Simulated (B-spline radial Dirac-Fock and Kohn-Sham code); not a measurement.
**X-ray lines that fill the K vacancy in Bk³⁺**

System: the Bk³⁺ ion, [Rn] 5f8.

These are calculated numbers from an atomic code on a B-spline grid; the model is independent-particle rates on relativistic LDA orbitals of the hole state (multipoles up to L = 3, Coulomb Auger matrix elements, transition energies from Dirac-Fock).

```
line  multipole  energy (eV)  width (meV)  share (%)
K-L1         M1     106282.8          193      0.172
K-L2         E1     107178.7        33900       30.2
K-L3         E1     112114.7        52900       47.2
K-M1         M1     124995.0         62.3     0.0555
K-M2         E1     125401.4         6080       5.42
K-M3         E1     126563.9        12100       10.8
K-M4         E2     127193.8          242      0.215
K-M5         E2     127419.5          267      0.238
K-N1         M1     129794.0         18.6     0.0166
K-N2         E1     129980.8         1540       1.38
K-N3         E1     130294.5         3230       2.87
K-N4         E2     130589.5         74.0     0.0659
K-N5         E2     130646.1         82.2     0.0732
K-O2         E1     131221.4          393      0.350
K-O3         E1     131299.1          818      0.729
K-O4         E2     131414.7         16.7     0.0149
K-O5         E2     131426.5         18.3     0.0163
K-P2         E1     131519.1         71.5     0.0637
K-P3         E1     131532.7          138      0.123
```

The listed lines hold 100.0 % of the radiative rate. The radiative width is 112 eV in the length form and 115 eV in the velocity form; the two differ because the transition energies are not eigenvalue differences of the potential that gave the orbitals. Kα2/Kα1 is 0.641 and Kβ/Kα is 0.290.
